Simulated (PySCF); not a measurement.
**Diatomics of Br with the sixth-period p block**

PBE0 with triple-zeta basis sets in PySCF, for the lowest determinant that a PBE0 search found; no spin–orbit coupling. De refers to high-spin ground-configuration atoms. A positive dipole means M(−)Br(+).

| M | basis | state (unpaired electrons) | Re (Å) | ωe (cm⁻¹) | De (eV) | μ (D) |
| --- | --- | --- | --- | --- | --- | --- |
| Tl | x2c-TZVPPall | singlet (closed shell) | 2.636 | 192 | 4.07 | -4.47 |
| Pb | def2-TZVPP | doublet (π ↑) | 2.607 | 212 | 3.45 | -3.50 |
| Bi | def2-TZVPP | triplet (π ↑↑) | 2.580 | 228 | 2.76 | -2.78 |
| At | x2c-TZVPPall | singlet (closed shell) | 2.552 | 249 | 2.14 | -1.31 |

The shortest bond is that of AtBr (2.552 Å), the longest that of TlBr (2.636 Å). TlBr is bound most strongly (4.07 eV) and AtBr least (2.14 eV).

The rows differ in basis set, which adds steps of its own.

Relativity is treated differently too: Tl spin-free X2C; Pb scalar-relativistic core potentials; Bi scalar-relativistic core potentials; At spin-free X2C.

The state changes along the series, so neighbouring rows are not always alike in their bonding.

These are scalar-relativistic numbers at best; spin–orbit coupling would shift them, the dissociation energy most. States were picked by a PBE0 search and need not be the measured ground states.
